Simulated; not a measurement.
A set of 12 reactions (ligand exchange), with CCSD(T)/CBS values in kJ/mol:

```
                                                                 reaction      ΔE
      `C[SiH2][CH2][GeH3]` + `C[SiH2]O` → `C[SiH2][O][GeH3]` + `C[SiH2]C`   -43.3
           `C[N](C)[Al]([SH])[Br]` + CH₃OH → `C[O][Al]([SH])[Br]` + `CNC`   -40.8
                          `C=C[Si](O)(O)F` + NH₃ → `C=C[Si](N)(O)F` + H₂O    45.4
                    `CC[SiH2]C#N` + `N[SiH3]` → `N#C[SiH2]N[SiH3]` + `CC`   -66.3
                              `CB(O)/C=C/F` + CH₃NH₂ → `CNB(C)O` + `C=CF`   -82.1
`N=CS[CH2][AlH2]` + `OC[SiH2][SiH3]` → `[AlH2][O]C[SiH2][SiH3]` + `CSC=N`  -137.7
                                 `N[SiH](F)F` + HBr → `F[SiH](F)Br` + NH₃   -21.5
                              `CCBS[SiH3]` + `CBN` → `CBN[SiH3]` + `CCBS`    13.2
                          `O[SiH](F)NBS` + CH₃NH₂ → `CNBS` + `N[SiH](O)F`   -16.2
                   `C[Si](F)(Cl)[SeH]` + `CCO` → `CCO[Si](C)(F)Cl` + H₂Se   -58.9
                    `C[SiH](F)Br` + `N[SiH3]` → `F[SiH](Br)N[SiH3]` + CH₄   -77.7
                   `[F][Ga]([SH])[SH]` + HBr → `[SH][Ga]([SH])[Br]` + H–F   -51.3
```

Gas-phase electronic energies from the program, PBE0-D4/def2-TZVP geometries. CBS: MP2 limit from def2 TZ/QZ plus the TZ coupled-cluster correction, frozen cores. This one scheme is used for every species. DFT in def2-TZVPP. B3LYP here is the variant with VWN-RPA as its local correlation; programs differ in this. For Br, Ga, Ge, Se outer-core shells are correlated without core-valence functions, which leaves a few kJ/mol of doubt a bond. Scalar relativity is left out up to krypton. Each species was taken in one conformer, which may not be the lowest. Close contacts that the SMILES don't draw, and that count in the energies: Al···S 2.51 Å in `N=CS[CH2][AlH2]`.

Task: Give the mean, mean absolute and largest difference (level minus CCSD(T)/CBS, kJ/mol) for: PBE-D4, r2SCAN-D4, PBE0-D4, B3LYP-D4, PBE, PBE0, B3LYP, MP2/def2-TZVPP, CCSD/def2-TZVPP, CCSD(T)/def2-TZVPP, HF/def2-QZVPP, MP2/def2-QZVPP, SCS-MP2/def2-QZVPP, CCSD/CBS(def2). (Best estimate.)

Result: The calculation gave: 
| level | mean | mean absolute | largest |
| --- | --- | --- | --- |
| PBE-D4 | 5.0 | 6.1 | 14.8 |
| r2SCAN-D4 | 1.5 | 3.3 | 9.7 |
| PBE0-D4 | 2.9 | 3.5 | 9.2 |
| B3LYP-D4 | -1.2 | 3.6 | -8.3 |
| PBE | 5.4 | 6.8 | 14.4 |
| PBE0 | 3.3 | 4.5 | 9.8 |
| B3LYP | -0.7 | 6.0 | 16.0 |
| MP2/def2-TZVPP | -0.5 | 1.5 | -4.3 |
| CCSD/def2-TZVPP | -1.0 | 3.9 | -7.9 |
| CCSD(T)/def2-TZVPP | 0.1 | 2.4 | -5.6 |
| HF/def2-QZVPP | -7.2 | 12.8 | -29.6 |
| MP2/def2-QZVPP | -0.7 | 1.7 | -4.3 |
| SCS-MP2/def2-QZVPP | -1.7 | 3.1 | -8.7 |
| CCSD/CBS(def2) | -1.0 | 1.7 | -5.1 |

The largest T1 diagnostic in the set is 0.014, for `N=CS[CH2][AlH2]` (customary mark 0.02).

CCSD(T)/CBS is a level of theory with its own doubt, and the functionals carry their triple-zeta basis error, so these figures describe this set and don't rank the functionals.

Wall-clock times of runs on species here (2 to 15 atoms): PBE-D4/def2-TZVPP single point (44 runs), 0.2 to 4.9 s each on 2 to 4 threads, plus one NVIDIA H100 GPU for 3 of the runs; B3LYP-D4/def2-TZVPP single point (44 runs), 0.25 to 11 s each on 2 to 4 threads, plus one NVIDIA H100 GPU for 3 of the runs; r2SCAN-D4/def2-TZVPP single point (44 runs), 0.45 to 11 s each on 2 to 4 threads, plus one NVIDIA H100 GPU for 3 of the runs; MP2/def2-QZVPP single point (31 runs), 4.8 to 46 s each on 2 to 4 threads, plus one NVIDIA H100 GPU for 4 of the runs; PBE0-D4/def2-TZVP relaxation (44 runs), 0.76 to 93 s each on 2 to 4 threads, plus one NVIDIA H100 GPU for 4 of the runs; PBE0-D4/def2-TZVP vibrational analysis (34 runs), 0.8 s to 5.4 min each on 2 to 4 threads. They ran on various AMD EPYC, Arm Neoverse and Intel Xeon processors (where recorded). Some hosts and some GPUs were shared, so the times are rough. The program was a development build.
